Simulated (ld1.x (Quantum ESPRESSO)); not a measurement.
# PBE PAW dataset for americium (Am), scalar-relativistic all-electron reference.

ld1.x (Quantum ESPRESSO) 7.5 was run on this input:

```
&input
   title='Am', zed=95., rel=1, dft='PBE', iswitch=3,
   config='[Rn] 5f7 6d0 7s2 7p0',
   nld=4, rlderiv=2.95, eminld=-6.0, emaxld=5.0, deld=0.02
 /
 &inputp
   pseudotype=3, lpaw=.true., tm=.true., lloc=-1, rcloc=1.10,
   nlcc=.true., new_core_ps=.true., rcore=0.65,
   which_augfun='BESSEL', rmatch_augfun=0.65,
   file_pseudopw='Am.UPF', file_wfcaegen='ae.wfc', file_wfcncgen='nc.wfc', file_beta='beta', file_chi='chi', file_wfcusgen='us.wfc'
 /
8
6S  1  0   2.00   0.00  2.05  2.50  0.0
7S  2  0   2.00   0.00  2.05  2.50  0.0
6P  2  1   6.00   0.00  2.35  2.70  0.0
7P  3  1   0.00   0.00  2.35  2.70  0.0
6D  3  2   0.00   0.00  1.10  1.10  0.0
6D  3  2   0.00   0.35  1.10  1.10  0.0
5F  4  3   7.00   0.00  0.80  1.05  0.0
5F  4  3   0.00   0.25  0.80  1.05  0.0
 &test
   configts(1)='5f7 6s2 6p6 6d0 7s2 7p0'
 /
```

Command:

```bash
ld1.x < Am.in > Am.out
```

Output (shortened: banner, matrices, multipoles, cross overlaps and the repeated all-electron block are left out):

```
[... start of the log left out ...]
     s(6S/6S) =  1.000000  <r> =   1.3851  <r2> =    2.1454  r(max) =   1.2632
     s(5D/5D) =  1.000000  <r> =   0.8242  <r2> =    0.7715  r(max) =   0.7472
     s(4F/4F) =  1.000000  <r> =   0.3338  <r2> =    0.1300  r(max) =   0.2715
     s(6P/6P) =  1.000000  <r> =   1.7453  <r2> =    3.4414  r(max) =   1.5237
     s(5F/5F) =  1.000000  <r> =   1.3660  <r2> =    2.4192  r(max) =   0.9595
     s(6D/6D) =  1.000000  <r> =   3.7456  <r2> =   17.6540  r(max) =   2.4501
     s(7S/7S) =  1.000000  <r> =   4.0790  <r2> =   18.9238  r(max) =   3.4336
     s(7P/7P) =  1.000000  <r> =   6.4154  <r2> =   47.5986  r(max) =   5.1224

     ------------------------ End of All-electron run ------------------------

     --------------------- Generating PAW atomic setup --------------------

      Generating local potential from pseudized AE potential:
      Matching radius rcloc =   1.1000

      Local pseudo, rcloc= 1.101 Estimated cut-off energy=    20.69 Ry

      Computing core charge for nlcc:

       r > 0.65 : true rho core
      Core charge pseudized with two Bessel functions
      Integrated core pseudo-charge :  28.82
      Wfc-us  6S rcutus= 2.512  Estimated cut-off energy=     9.12 Ry
      Wfc-us  7S rcutus= 2.512  Estimated cut-off energy=    18.45 Ry
      Wfc-us  6P rcutus= 2.708  Estimated cut-off energy=    11.67 Ry
      Wfc-us  7P rcutus= 2.708  Estimated cut-off energy=    21.36 Ry
      Wfc-us  5F rcutus= 1.047  Estimated cut-off energy=   139.90 Ry
      Wfc-us  5F rcutus= 1.047  Estimated cut-off energy=   140.83 Ry

 %%%%%%%%%%%%%%%%%%%%%%%%%%%%%%%%%%%%%%%%%%%%%%%%%%%%%%%%%%%%%%%%%%%%%%%%%%%%%%
     Error in routine invmat (5):
     error in DGETRF
 %%%%%%%%%%%%%%%%%%%%%%%%%%%%%%%%%%%%%%%%%%%%%%%%%%%%%%%%%%%%%%%%%%%%%%%%%%%%%%

     stopping ...
```

The run stopped because a PAW channel has rcut = rcutus, so it is not pseudised and its block of the matrix B = ⟨φ|χ⟩ is zero.

The run took about 0.19 s on one core of a shared server CPU.
